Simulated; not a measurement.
Reaction (substitution at a C–F bond): `[CH3][AlH][CH2]F` + H₂Te → `[CH3][AlH][CH2][TeH]` + H–F

Calculated with an electronic-structure code (gas phase, PBE0-D4/def2-TZVP geometries, no zero-point term in ΔE). CBS: MP2 limit from def2 TZ/QZ plus the TZ coupled-cluster correction, frozen cores. This one scheme is used for every species. def2 core potentials past Kr. For Te outer-core shells are correlated without core-valence functions, which leaves a few kJ/mol of doubt a bond. Each species was taken in one conformer, which may not be the lowest. Close contacts that the SMILES don't draw, and that count in the energies: Te···Al 2.86 Å in `[CH3][AlH][CH2][TeH]`.

```csv
species,CCSD(T)/CBS(def2) energy (Eh)
`[CH3][AlH][CH2]F`,-421.50169
H₂Te,-268.91024
`[CH3][AlH][CH2][TeH]`,-590.06290
H–F,-100.39570
```

(1) Work out ΔE.

Largest T1 diagnostic among the species: 0.011.

Results:

(1) ΔE = (-590.06290) + (-100.39570) − (-421.50169) − (-268.91024) = -0.04667 Eh = -122.5 kJ/mol.

In def2-TZVPP, CCSD(T) changes the Hartree–Fock value by −45.0 kJ/mol (the triples alone add −8.1 kJ/mol) and MP2 changes it by −63.9 kJ/mol. The D4 term adds −14.7 kJ/mol with B3LYP and −8.0 kJ/mol with PBE0; it sums over pairs of atoms, weighted by their polarisabilities, and B3LYP, whose exchange is more repulsive, gets the larger term.

B3LYP here is the variant with VWN-RPA as its local correlation; programs differ in this.

Wall-clock times of runs on species here (2 to 11 atoms): PBE0-D4/def2-TZVP vibrational analysis (3 runs), 1.2 s to 2.3 min each on 2 threads; CCSD(T)/def2-TZVPP single point (4 runs), 0.25 s to 3.5 min each on 2 to 4 threads. They ran on Arm Neoverse V1 or Arm Neoverse V2 (where recorded). Some hosts were shared, so the times are rough. The program was a development build.
